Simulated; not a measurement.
Mulliken charges of CH₄Cl₃NTi, SMILES `C[NH][Ti]([Cl])([Cl])[Cl]` from B3LYP/def2-TZVPP (PBE0-D4/def2-TZVP geometry).

```
atom   x (Å)   y (Å)   z (Å)  charge (e)
  C1   0.633  -1.227   0.554      -0.148
  N2   0.406   0.201   0.515      -0.369
 Ti3  -0.690   1.067  -0.666       0.757
 Cl4  -2.703   0.223  -0.422      -0.241
 Cl5   0.036   0.601  -2.686      -0.241
 Cl6  -0.580   3.193  -0.179      -0.221
  H7   0.051  -1.720  -0.227       0.095
  H8   1.688  -1.463   0.381       0.114
  H9   0.326  -1.649   1.516       0.114
 H10   0.917   0.723   1.217       0.140
```

By hand: the dipole of these point charges (1 e Å = 4.8032 D).

Σ q r = (0.368, -0.406, 0.377) e Å, of length 0.665 e Å = 3.19 D.

How does the dipole of the full density compare? (Estimate.)

The program gave: (0.452, -0.328, 0.492) e Å, 3.57 D; the point charges give 0.89 times that, at 12° from its direction.

Point charges leave out the atoms' own dipoles, such as those of lone pairs, and Mulliken's split depends on the basis, so the close match here is no proof of good charges.

B3LYP here is the variant with VWN-RPA as its local correlation; programs differ in this.

Wall-clock times of runs on this molecule (10 atoms): PBE0-D4/def2-TZVPP single point, 9 s; PBE0-D4/def2-TZVP relaxation, 82 s; PBE0-D4/def2-TZVP vibrational analysis, 6.1 min. They ran on 4 threads of Arm Neoverse V2. The hosts were shared, and the program was a development build.
